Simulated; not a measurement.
Reactions of C3H9NO, SMILES `CCOCN`.

Program: an electronic-structure code. Geometries: PBE0-D4/def2-TZVP. ΔE: electronic, gas phase. CCSD(T)/CBS is the MP2 limit (def2-TZVPP, def2-QZVPP) plus CCSD(T) − MP2 in def2-TZVPP, frozen cores. This one scheme is used for every species. Each species was taken in one conformer, which may not be the lowest.

Question: Order these by ΔE at CCSD(T)/CBS, lowest first. (Estimate.)
A. `CCOCN` + H₂ → `COCN` + CH₄
B. `CCOCN` + `BO` → `BOCN` + `CCO`
C. `CCOCN` + `C[Si](N)(O)F` → `CO[Si](C)(N)F` + `COCN`
D. `CCOCN` + `OCO` → `NCOCO` + `CCO`
E. `CCOCN` + `C#N` → `CCOCC#N` + NH₃

Answer: A (-53.5 kJ/mol), E (-25.2 kJ/mol), B (+9.6 kJ/mol), D (+25.2 kJ/mol), C (+71.4 kJ/mol).

Largest T1 diagnostic: 0.014, for `C#N`.

Wall-clock times of runs on species here: MP2/def2-QZVPP single point (7 runs), 5.5 to 33 s each. They ran on 2 to 4 threads of various AMD EPYC, Arm Neoverse and Intel Xeon processors (where recorded), plus one NVIDIA H100 GPU for 2 of the runs. Some shared hosts and GPUs; development build.
